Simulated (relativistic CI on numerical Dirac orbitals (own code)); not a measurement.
## Judd-Ofelt analysis for Es⁶⁺

Computed by Dirac-Coulomb-Breit CI, separate exchange-only KLI orbitals for each configuration, model QED (radiative potential, 1s self-energy scaled to tabulated hydrogen-like ionisation energies), valence Slater integrals scaled by 0.8 (own radial code, finite nucleus).

Configuration 5f⁷ alone, in intermediate coupling. Take Ω₂ = 2.48, Ω₄ = 4.54, Ω₆ = 3.74 (10⁻²⁰ cm²) and refractive index n = 1.63 as given. A_ED = 64π⁴e²ν³ n(n² + 2)²/[27h(2J + 1)] Σ Ω_λ |U^λ|², in Gaussian units with ν in cm⁻¹, and A_MD is n³ times the free-ion magnetic-dipole rate; a dash marks a rate that is forbidden or under 2 % of the level's free-ion decay.

Emitting level ⁴D°7/2 at 36115 cm⁻¹ (radiative decay alone: multiphonon quenching in a host is left out, and the level can lie too high or too low):

| To | ν (cm⁻¹) | U² squared | U⁴ squared | U⁶ squared | Free-ion A(M1) (s⁻¹) |
| --- | --- | --- | --- | --- | --- |
| ⁸S°7/2 | 36115 | 0.0369 | 0.0118 | 0.0000 | 65.2 |
| ⁴D°7/2 | 17807 | 0.1555 | 0.0262 | 0.0148 | 11.6 |
| ⁶P°5/2 | 10966 | 0.0001 | 0.1432 | 0.0329 | 5.67 |
| ⁶I°7/2 | 9557 | 0.0121 | 0.0110 | 0.0001 | - |
| ⁶I°9/2 | 8662 | 0.0007 | 0.1047 | 0.0449 | 6.56 |
| ⁶P°3/2 | 7097 | 0.1600 | 0.0962 | 0.0000 | - |
| ⁶I°17/2 | 6012 | 0.0000 | 0.0000 | 0.0485 | - |
| ⁶I°11/2 | 4778 | 0.0605 | 0.0290 | 0.2055 | - |
| ⁶I°13/2 | 3313 | 0.0000 | 0.0048 | 0.3639 | - |
| ⁶D°9/2 | 2471 | 0.0230 | 0.0161 | 0.0101 | - |
| ⁶I°15/2 | 2456 | 0.0000 | 0.2181 | 0.2877 | - |

Give the rates, branching ratios and the radiative lifetime.

The rates are:

| To | λ (nm) | A_ED (s⁻¹) | A_MD (s⁻¹) | β (%) |
| --- | --- | --- | --- | --- |
| ⁸S°7/2 | 277 | 2430 | 282 | 58.1 |
| ⁴D°7/2 | 562 | 1120 | 50.2 | 25.2 |
| ⁶P°5/2 | 912 | 362 | 24.6 | 8.3 |
| ⁶I°7/2 | 1046 | 24.8 | 0 | 0.5 |
| ⁶I°9/2 | 1154 | 149 | 28.4 | 3.8 |
| ⁶P°3/2 | 1409 | 106 | 0 | 2.3 |
| ⁶I°17/2 | 1663 | 14 | 0 | 0.3 |
| ⁶I°11/2 | 2093 | 40.7 | 0 | 0.9 |
| ⁶I°13/2 | 3019 | 17.9 | 0 | 0.4 |
| ⁶D°9/2 | 4047 | 0.899 | 0 | 0.0 |
| ⁶I°15/2 | 4071 | 10.9 | 0 | 0.2 |

τ_rad = 2.15e-04 s. Computed level positions enter as ν³, so measured ones would change the rates. For the strongest line (277 nm) and an assumed effective width Δλ = 2.3 nm (300 cm⁻¹), the Füchtbauer-Ladenburg formula σ = λ⁴A/(8πcn²Δλ) gives a peak emission cross-section of 0.35 × 10⁻²⁰ cm².

Timing: the run behind this took 0.37 s of wall time on one thread (processor not recorded).
